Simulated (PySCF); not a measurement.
Screening by computed properties: pick the candidate that meets the target.

Species are written as SMILES; each is one conformer at its optimised geometry, gas phase, non-relativistic unless stated. Electronic properties by PySCF.

Dipoles, sizes and rotational constants follow the conformer. The torsions of the flexible species, by atom-mapped SMILES:
- `[CH2:1]=[C:2]([CH3:3])[Si@@H:4]1[CH:5]=[CH:6][C:7]([CH:8]([F:9])[F:10])=[CH:11]1`: C1–C2–Si4–C5 -131°, C6–C7–C8–F9 -69°
- `[CH3:1][Si:2]([CH3:3])([CH3:4])[c:5]1[cH:6][n:7][n:8][cH:9][n:10]1`: C1–Si2–C5–C6 59°
- `[CH2:1]=[CH:2][O:3][Si@:4]([OH:5])([SiH3:6])[CH2:7][SiH3:8]`: C1–C2–O3–Si4 -5°, C2–O3–Si4–O5 64°, O3–Si4–C7–Si8 -56°, H–O5–Si4–O3 54°
- `[F:1]/[CH:2]=[C:3](\[F:4])[C:5]([F:6])=[C:7]([F:8])[F:9]`: C2–C3–C5–F6 0°
- `[CH3:1][CH:2]([CH3:3])[c:4]1[n:5][n:6][n:7][cH:8][c:9]1[SiH3:10]`: C1–C2–C4–N5 72°

(1) Wanted: dipole moment between 1.8 D and 4 D (PBE0/pcSseg-1) and HOMO–LUMO gap below 5.1 eV (PBE0/pcSseg-1), at GFN2-xTB geometries. Which candidate meets both?
A. `CC(C)c1nnncc1[SiH3]`
B. `C(=C(\C(=C(F)F)F)F)/F`
C. `C[Si](C)(C)c1cnncn1`
D. `C=CO[Si@](O)([SiH3])C[SiH3]`
E. `ClC1=CC=CC1`
F. `C=C(C)[Si@@H]1C=CC(C(F)F)=C1`

Answers

(1) C. Computed values:
```csv
species,dipole moment,HOMO–LUMO gap
C=CO[Si@](O)([SiH3])C[SiH3],0.86 D,7.01 eV
C(=C(\C(=C(F)F)F)F)/F,1.12 D,5.91 eV
ClC1=CC=CC1,1.45 D,5.51 eV
C=C(C)[Si@@H]1C=CC(C(F)F)=C1,2.12 D,5.20 eV
C[Si](C)(C)c1cnncn1,3.73 D,4.60 eV
CC(C)c1nnncc1[SiH3],4.98 D,4.99 eV
```

Timing: 6 timed runs behind this (PBE0/pcSseg-1 NMR shielding; inputs of 10 to 21 atoms) took 11 s to 2.3 min of wall time each (median 75 s), on one thread of various Arm Neoverse and Intel Xeon processors (where recorded). Some hosts were shared with other jobs.
